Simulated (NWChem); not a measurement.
Molecule: GaH₂SF₃; SMILES of its parts S.[F][Ga]([F])[F]

```xyz
7

Ga     0.0502    -0.5150    -0.0672
F      1.0149    -1.2482     1.1856
F     -1.6907    -0.4874     0.1317
F      0.6428    -0.5743    -1.7153
S      0.3512     1.9658     0.1952
H      0.5594     2.0675    -1.1390
H     -0.9884     2.1275     0.0820
```
Atoms are numbered in this order, from 1.

Computed with NWChem. Pople sets run with spherical d functions. STO-3G and 3-21G are far too small for this property and stand as cheap habits. Structure relaxed at the PBE0/def2-SVP level. B3LYP is NWChem's, with the RPA form of VWN correlation. GIAO values for the isolated, static molecule; σ is the absolute isotropic shielding, δ = σ(reference) − σ with the isolated reference molecule computed at the same levels (19F: trichlorofluoromethane, 1H: tetramethylsilane).

```
level                                 σ Ga1 (ppm)  δ F2 (rotor mean) (ppm)  σ S5 (ppm)  δ H6 (ppm)
------------------------------------  -----------  -----------------------  ----------  ----------
LDA (Slater exchange, VWN5)/pcSseg-1       1518.9                   -171.7       650.4        3.07
B3LYP/6-31G*                               1795.6                   -142.4       652.9        2.56
Hartree-Fock/6-31G*                             …                        …           …           …
Hartree-Fock/STO-3G                        1604.9                   -216.7       915.5        1.53
```

Problem. Some entries are withheld; supply them.

Solution. 
- Hartree-Fock/6-31G*, σ Ga1 (ppm): 1945.2
- Hartree-Fock/6-31G*, δ F2 (rotor mean) (ppm): -138.3
- Hartree-Fock/6-31G*, σ S5 (ppm): 717.9
- Hartree-Fock/6-31G*, δ H6 (ppm): 2.96
